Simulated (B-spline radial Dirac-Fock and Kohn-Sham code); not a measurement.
Z = 95 (americium), transition energy 49.4 keV. Calculated with an atomic code on a B-spline grid, using a Dirac-Hartree-Slater potential of the neutral atom with a Latter tail (no hole, which puts coefficients of high multipoles low close above an edge), finite nucleus with surface currents. The K shell is not open to conversion at this energy. Subshells that would emit electrons below 1 keV are left out.

Problem. A pure transition shows α(L) = 82200, L1/L2 = 14.8 and L1/L3 = 0.212. What is its multipolarity?
A. M1
B. M2
C. M3
D. E1
E. M4
F. E3
G. E4
H. E2

Solution. C. For comparison, α(L), L1/L2, L1/L3 are E1 0.651, 0.858, 0.818; E2 365, 0.0376, 0.0460; E3 16100, 0.0251, 0.0332; E4 306000, 0.0186, 0.0234; M1 37.5, 7.90, 183; M2 1600, 14.1, 2.31; M4 2.50e+06, 13.4, 0.0590.
